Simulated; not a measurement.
# Abstraction of H: SiH(OH)2(SiH3) + C2H6AlS → Si(OH)2(SiH3) + C2H7AlS

Gas-phase species: SiH(OH)2(SiH3), singlet; C2H6AlS `[CH3][Al][S]C`, doublet; Si(OH)2(SiH3), doublet; C2H7AlS `[CH3][AlH][S]C`, singlet. A radical takes H: the energy is the difference in strength between the Si–H bond broken and the Al–H bond made.

Shapes, held fixed at every level: PBE0-D4/def2-TZVP. Flexible molecules stand in one conformer, not always the lowest. Programs: an electronic-structure code. The zero-point and thermal change to 298 K, harmonic and unscaled (PBE0-D4/def2-TZVP), is -4.8 kJ/mol.

Q: Estimate ΔH(298 K) of this reaction.

A: The highest level, CCSD(T)/CBS estimate, gives ΔH(298 K) = +30.8 kJ/mol; the levels span +24.1 to +31.2. The column of differences is taken from that level and isn't an error. No measured value is set beside it here. Open shells run unrestricted. The CBS estimate extrapolates MP2 from def2-TZVPP and def2-QZVPP and adds CCSD(T) − MP2 in the triple-zeta set, cores frozen. Core time is wall time times threads, on shared x86 and Arm servers, and rough.

| level | kind | ΔH(298 K) (kJ/mol) | less CCSD(T)/CBS estimate | core time (sum over the molecules) |
| --- | --- | --- | --- | --- |
| B3LYP-D4/def2-TZVPP | global hybrid | +27.4 | -3.4 | 60 s |
| BHLYP-D4/def2-TZVPP | global hybrid | +30.3 | -0.5 | 48 s |
| PBE0-D4/def2-TZVPP | global hybrid | +31.2 | +0.4 | 44 s |
| r2SCAN0-D4/def2-TZVPP | global hybrid | +29.9 | -0.9 | 73 s |
| wB97M-V/def2-TZVPP | range-separated hybrid | +24.1 | -6.7 | 2.2 min |
| B2PLYP/def2-TZVPP | double hybrid | +29.9 | -0.9 | 63 s |
| CCSD(T)/CBS estimate | coupled cluster or CI | +30.8 | 0.0 | – |

Run times: 36 timed runs behind this (inputs of 9 to 11 atoms) took 3.1 s to 15 min of wall time each (median 6.5 s), on 2 to 4 threads of various AMD EPYC and Arm Neoverse processors (where recorded), plus one NVIDIA H100 GPU for 3 of the runs. Some hosts and some GPUs were shared, and the program was a development build.
